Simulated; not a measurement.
Problem. These are the eigenvalues of the occupied orbitals of an atom or ion with whole-number occupations (hartree). All-electron calculation, non-relativistic Kohn-Sham, PBE, spin-polarised, spherical densities, point nucleus. Program: a radial shooting solver on a logarithmic mesh with Libxc functionals.

orbital  eigenvalue
1s        -4573.768
2s        -809.6766
2p        -786.1238
3s        -210.6485
3p        -198.8545
3d        -176.8142
4s        -55.66831
4p        -50.01931
4d        -39.43120
4f        -24.59564
5s        -12.01360
5p         -9.68303
5d         -5.52819
6s         -1.48557
6p         -0.86575
5f         -0.58002
7s         -0.12430

Which element is it, and in what charge state? The configuration may be excited. Open shells, if any, are filled with parallel spins first.

Solution. Z = 102, nobelium, charge 0: No in [Rn] 5f14 7s2. The list shows which subshells hold electrons but not how many an open one holds; the 1s level, -4573.8 hartree, gives Z - s = 95.6 by -(Z - s)^2/2, which with screening narrows Z to a few neighbours, and the depths of the outer levels then fix element, charge and occupations together.

Timing: the calculation behind this needed 0.52 s of wall time on one thread (processor not recorded).
